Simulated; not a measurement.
Neutral francium inside a hard spherical wall (all orbitals vanish at R), configuration held at [Rn] 7s1 and not refilled when levels cross. Calculated with a radial shooting solver on a logarithmic mesh with Libxc functionals: scalar-relativistic Kohn-Sham, LDA (Slater exchange, VWN5 correlation), spin-polarised, spherical densities, point nucleus; open shells are filled with parallel spins first (spin-orbit coupling, left out, can overturn this in heavy ions). Eigenvalues in eV for spin up, with the zero of energy where the potential of the charges vanishes at infinity; a dash marks a level that is unbound or too diffuse for the functional's potential to be trusted. A positive occupied level is held by the wall or, in an anion where self-interaction has pushed it up, behind a barrier. The pressure on the wall is -dE/dV.

R (bohr)  E (hartree)  kinetic (hartree)    e(5d)    e(6s)    e(6p)   e(7s)  e(7p, empty)  e(6d, empty)  pressure (GPa)
free      -24246.1351          27931.053  -57.671  -28.674  -12.342  -2.499        -0.742        -0.428               0
15        -24246.1350          27931.054  -57.655  -28.659  -12.327  -2.487        -0.662        -0.382         0.00105
12        -24246.1337          27931.064  -57.566  -28.572  -12.244  -2.408        -0.390        -0.234          0.0166
10        -24246.1291          27931.094  -57.364  -28.375  -12.059  -2.178         0.203         0.071           0.103
8         -24246.1090          27931.194  -56.883  -27.913  -11.633  -1.395         1.878         0.841           0.711
3.5       -24243.9074          27940.566  -42.945  -16.216    1.298  37.864        56.202        23.587             615
2.5       -24234.7802          27974.400  -18.860   10.953   36.837  133.68        169.03        76.710            7900

Time and hardware: 7 timed runs behind this needed 0.32 to 0.37 s of wall time each (median 0.36 s), on one thread (processor not recorded).
